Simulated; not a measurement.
Species: Db III. Configuration: [Rn] 5f14 6d2 7s1. Method: non-relativistic Kohn-Sham, AM05, spin-polarised, spherical densities, point nucleus; open shells are filled with parallel spins first (spin-orbit coupling, left out, can overturn this in heavy ions); relativity is left out, which matters for an element this heavy; computed with a radial shooting solver on a logarithmic mesh with Libxc functionals.

Unscreened Slater integrals over Kohn-Sham orbitals (hartree). They are taken over the spin-up orbitals. Empty in this configuration: 7p.

\begin{tabular}{lr}
integral & value \\ \hline
F0(7s,7s) & 0.27669 \\
F0(7s,6d) & 0.32076 \\
G2(7s,6d) & 0.074791 \\
F0(7s,6p) & 0.33783 \\
G1(7s,6p) & 0.025912 \\
F0(7s,5f) & 0.35623 \\
G3(7s,5f) & 0.013572 \\
F0(7s,7p) & 0.25488 \\
G1(7s,7p) & 0.16970 \\
F0(6d,6d) & 0.43677 \\
F2(6d,6d) & 0.23308 \\
F4(6d,6d) & 0.15553 \\
F0(6d,6p) & 0.49592 \\
F2(6d,6p) & 0.24970 \\
G1(6d,6p) & 0.29539 \\
G3(6d,6p) & 0.18457 \\
F0(6d,5f) & 0.54851 \\
F2(6d,5f) & 0.15463 \\
F4(6d,5f) & 0.075477 \\
G1(6d,5f) & 0.056369 \\
G3(6d,5f) & 0.048758 \\
G5(6d,5f) & 0.038666 \\
F0(6d,7p) & 0.28487 \\
F2(6d,7p) & 0.10549 \\
G1(6d,7p) & 0.048519 \\
G3(6d,7p) & 0.040714 \\
F0(6p,6p) & 0.59615 \\
F2(6p,6p) & 0.32756 \\
F0(6p,5f) & 0.71025 \\
F2(6p,5f) & 0.26640 \\
G2(6p,5f) & 0.12101 \\
G4(6p,5f) & 0.096679 \\
F0(6p,7p) & 0.29708 \\
F2(6p,7p) & 0.078892 \\
G0(6p,7p) & 0.014195 \\
G2(6p,7p) & 0.020081 \\
F0(5f,5f) & 1.0682 \\
F2(5f,5f) & 0.53956 \\
F4(5f,5f) & 0.35692 \\
F6(5f,5f) & 0.26403 \\
F0(5f,7p) & 0.31101 \\
F2(5f,7p) & 0.044756 \\
G2(5f,7p) & 0.011241 \\
G4(5f,7p) & 0.010146 \\
F0(7p,7p) & 0.23873 \\
F2(7p,7p) & 0.13258 \\
\end{tabular}

Derived for the open shells (J is the average intra-shell exchange parameter used in DFT+U). 6d: Racah B = F2/49 - 5 F4/441 = 0.002993 hartree, C = 35 F4/441 = 0.01234 hartree, C/B = 4.12, F4/F2 = 0.667, J = (F2 + F4)/14 = 0.02776 hartree.

Time and hardware: the calculation behind this took 0.33 s (wall time) on one thread (processor not recorded).
